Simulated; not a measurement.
Results of a calculation; reference values are marked as such.
Species: Am0.2+. Configuration: [Rn] 5f7 7s(up 1, down 0.8) (fractional occupations, a model configuration).

Level of theory: scalar-relativistic Kohn-Sham, BLYP, spin-polarised, spherical densities, finite nucleus; open shells are filled with parallel spins first (spin-orbit coupling, left out, can overturn this in heavy ions); Fermi nuclear charge, rms radius 5.9048 fm (a radial shooting solver on a logarithmic mesh with Libxc functionals).

Energy parts (eV):
total: -826344.08
kinetic: 983941.53
electron-nucleus: -2102903.65
Hartree: 306269.67
exchange-correlation: -13651.63

Orbitals (lengths in bohr, moments of r in powers of bohr; <r^-3> diverges for s and p1/2; r(90%) holds 90 % of the orbital's charge):
[
 {"orbital": "1s up", "occ.": "1", "eigenvalue (eV)": "-125410.0", "<r^-3>": "-", "r(90%)": "0.0242"},
 {"orbital": "1s down", "occ.": "1", "eigenvalue (eV)": "-125410.0", "<r^-3>": "-", "r(90%)": "0.0242"},
 {"orbital": "2s up", "occ.": "1", "eigenvalue (eV)": "-23742.49", "<r^-3>": "-", "r(90%)": "0.0854"},
 {"orbital": "2s down", "occ.": "1", "eigenvalue (eV)": "-23742.47", "<r^-3>": "-", "r(90%)": "0.0854"},
 {"orbital": "2p up", "occ.": "3", "eigenvalue (eV)": "-19511.99", "<r^-3>": "54520", "r(90%)": "0.0840"},
 {"orbital": "2p down", "occ.": "3", "eigenvalue (eV)": "-19511.97", "<r^-3>": "54520", "r(90%)": "0.0840"},
 {"orbital": "3s up", "occ.": "1", "eigenvalue (eV)": "-6056.378", "<r^-3>": "-", "r(90%)": "0.207"},
 {"orbital": "3s down", "occ.": "1", "eigenvalue (eV)": "-6055.662", "<r^-3>": "-", "r(90%)": "0.207"},
 {"orbital": "3p up", "occ.": "3", "eigenvalue (eV)": "-4890.530", "<r^-3>": "13390", "r(90%)": "0.218"},
 {"orbital": "3p down", "occ.": "3", "eigenvalue (eV)": "-4889.780", "<r^-3>": "13390", "r(90%)": "0.218"},
 {"orbital": "3d up", "occ.": "5", "eigenvalue (eV)": "-3924.862", "<r^-3>": "1444", "r(90%)": "0.206"},
 {"orbital": "3d down", "occ.": "5", "eigenvalue (eV)": "-3924.275", "<r^-3>": "1445", "r(90%)": "0.206"},
 {"orbital": "4s up", "occ.": "1", "eigenvalue (eV)": "-1571.054", "<r^-3>": "-", "r(90%)": "0.435"},
 {"orbital": "4s down", "occ.": "1", "eigenvalue (eV)": "-1570.584", "<r^-3>": "-", "r(90%)": "0.435"},
 {"orbital": "4p up", "occ.": "3", "eigenvalue (eV)": "-1190.481", "<r^-3>": "3582", "r(90%)": "0.474"},
 {"orbital": "4p down", "occ.": "3", "eigenvalue (eV)": "-1190.089", "<r^-3>": "3580", "r(90%)": "0.474"},
 {"orbital": "4d up", "occ.": "5", "eigenvalue (eV)": "-823.6020", "<r^-3>": "354.4", "r(90%)": "0.503"},
 {"orbital": "4d down", "occ.": "5", "eigenvalue (eV)": "-823.1699", "<r^-3>": "354.3", "r(90%)": "0.503"},
 {"orbital": "4f up", "occ.": "7", "eigenvalue (eV)": "-441.1297", "<r^-3>": "80.32", "r(90%)": "0.515"},
 {"orbital": "4f down", "occ.": "7", "eigenvalue (eV)": "-440.4412", "<r^-3>": "80.31", "r(90%)": "0.515"},
 {"orbital": "5s up", "occ.": "1", "eigenvalue (eV)": "-353.6670", "<r^-3>": "-", "r(90%)": "0.884"},
 {"orbital": "5s down", "occ.": "1", "eigenvalue (eV)": "-351.3682", "<r^-3>": "-", "r(90%)": "0.881"},
 {"orbital": "5p up", "occ.": "3", "eigenvalue (eV)": "-234.3230", "<r^-3>": "875.6", "r(90%)": "1.01"},
 {"orbital": "5p down", "occ.": "3", "eigenvalue (eV)": "-231.3211", "<r^-3>": "884.5", "r(90%)": "1.00"},
 {"orbital": "5d up", "occ.": "5", "eigenvalue (eV)": "-113.0237", "<r^-3>": "71.30", "r(90%)": "1.20"},
 {"orbital": "5d down", "occ.": "5", "eigenvalue (eV)": "-109.3844", "<r^-3>": "72.19", "r(90%)": "1.20"},
 {"orbital": "5f up", "occ.": "7", "eigenvalue (eV)": "-4.5551", "<r^-3>": "7.250", "r(90%)": "2.19"},
 {"orbital": "5f down", "occ.": "0", "eigenvalue (eV)": "-1.1093", "<r^-3>": "6.656", "r(90%)": "2.58"},
 {"orbital": "6s up", "occ.": "1", "eigenvalue (eV)": "-52.7744", "<r^-3>": "-", "r(90%)": "1.97"},
 {"orbital": "6s down", "occ.": "1", "eigenvalue (eV)": "-49.2597", "<r^-3>": "-", "r(90%)": "1.99"},
 {"orbital": "6p up", "occ.": "3", "eigenvalue (eV)": "-24.6723", "<r^-3>": "135.2", "r(90%)": "2.52"},
 {"orbital": "6p down", "occ.": "3", "eigenvalue (eV)": "-22.0803", "<r^-3>": "126.1", "r(90%)": "2.59"},
 {"orbital": "7s up", "occ.": "1", "eigenvalue (eV)": "-4.9255", "<r^-3>": "-", "r(90%)": "5.80"},
 {"orbital": "7s down", "occ.": "0.8", "eigenvalue (eV)": "-4.4583", "<r^-3>": "-", "r(90%)": "6.07"}
]

The highest occupied level is 7s down at -4.458 eV. The electron density at the nucleus is 8.756e+06 e/bohr^3 (large components only). Summed over all electrons, <r^2> = 90.60 bohr^2, which gives a Langevin (diamagnetic) susceptibility term of -71.8 x 10^-6 cm^3/mol.

The run behind this took 0.33 s (wall time) on one thread (processor not recorded).
